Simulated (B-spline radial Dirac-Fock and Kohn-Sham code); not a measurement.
## Elastic and transport cross sections of nobelium for electrons

Method: relativistic (Dirac) partial waves in the static field of the Dirac-Fock atom with Furness-McCarthy exchange, without polarisation or absorption potentials. Computed with a radial finite-basis atomic code. Below a few hundred eV the neglected polarisation potential matters, most of all at small angles. σ_tr1 and σ_tr2 weight the cross section with 1 − P₁ and 1 − P₂ of cos θ; "backward" is the share scattered beyond 90°.

```tsv
energy (eV)	σ (a₀²)	σ_tr1 (a₀²)	σ_tr2 (a₀²)	σ/σ_tr1	backward (%)
50	46.0	10.5	14.1	4.38	8.9
71.7	?	?	?	?	?
94.6	31.8	8.65	6.80	3.67	14
100	30.8	9.04	7.04	3.41	15
107	29.7	9.58	7.51	3.10	16
109	29.4	9.74	7.66	3.02	16
124	26.9	10.7	8.89	2.51	20
152	22.0	11.0	10.0	2.00	24
200	15.8	8.13	8.21	1.94	24
300	13.6	4.57	5.71	2.97	12
344	13.8	4.14	5.53	3.33	9.8
348	13.8	4.11	5.52	3.36	9.8
366	13.9	4.01	5.48	3.46	9.5
380	13.9	3.96	5.45	3.52	9.5
383	13.9	3.94	5.45	3.53	9.5
```

Q: Fill in the row for 71.7 eV.

A: σ = 37.1 a₀², σ_tr1 = 7.92 a₀², σ_tr2 = 7.88 a₀², σ/σ_tr1 = 4.68, backward 9.9 %. The ratio σ/σ_tr1 is roughly the number of elastic collisions that randomise the direction.
